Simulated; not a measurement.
Results of a calculation; reference values are marked as such.
Q: Cf2+, 96 electrons, occupied as [Hg] 5f10 6p5 7p1 (not the ground configuration). Code: a radial shooting solver on a logarithmic mesh with Libxc functionals. Model: scalar-relativistic Kohn-Sham, r2SCAN, spin-polarised, spherical densities, finite nucleus; open shells are filled with parallel spins first (spin-orbit coupling, left out, can overturn this in heavy ions); meta-GGA in the generalised Kohn-Sham scheme; Fermi nuclear charge, rms radius 5.84 fm (estimated from 0.836 A^(1/3) + 0.57 fm). Some entries of the table are withheld. Estimate them.

orbital  occ.  eigenvalue (Ry)  <r> (bohr)
1s up       1        -9970.294     0.01240
1s down     1        -9970.288     0.01240
2s up       1        -1914.886     0.05198
2s down     1        -1914.884     0.05198
2p up       3        -1553.475     0.04935
2p down     3        -1553.471     0.04935
3s up       1        -495.4017      0.1342
3s down     1        -495.3449      0.1342
3p up       3        -396.2426      0.1400
3p down     3        -396.1819      0.1400
3d up       5        -318.1424      0.1279
3d down     5        -318.0953      0.1279
4s up       1        -132.4642      0.2888
4s down     1        -132.4345      0.2888
4p up       3        -100.0582      0.3136
4p down     3        -100.0387      0.3136
4d up       5        -70.16599      0.3245
4d down     5        -70.14143      0.3245
4f up       7        -39.60933      0.3157
4f down     7        -39.55968      0.3157
5s up       1        -31.41805      0.5921
5s down     1        -31.25583      0.5908
5p up       3        -21.19083      0.6692
5p down     3        -20.97471      0.6675
5d up       5        -11.07675      0.7751
5d down     5        -10.81773      0.7729
6s up       1         -5.81365       1.296
6s down     1         -5.53517       1.305
6p up       3         -3.35288       1.600
6p down     2         -3.13409       1.625
5f up       7         -1.88123         (1)
5f down     3         -1.61350         (2)
7s up       0         -1.33036       3.264
6d up       0         -1.24728         (3)
7s down     0         -1.20166       3.216
6d down     0         -1.11489         (4)
7p up       1              (5)       4.128
6f up       0         -0.36295       5.838

A: 
(1) 5f up <r> (bohr): 1.140
(2) 5f down <r> (bohr): 1.161
(3) 6d up <r> (bohr): 2.470
(4) 6d down <r> (bohr): 2.509
(5) 7p up eigenvalue (Ry): -0.91230

Timing: the run behind this took 0.44 s on one thread of Arm Neoverse N1. The host was shared, so the time is rough.
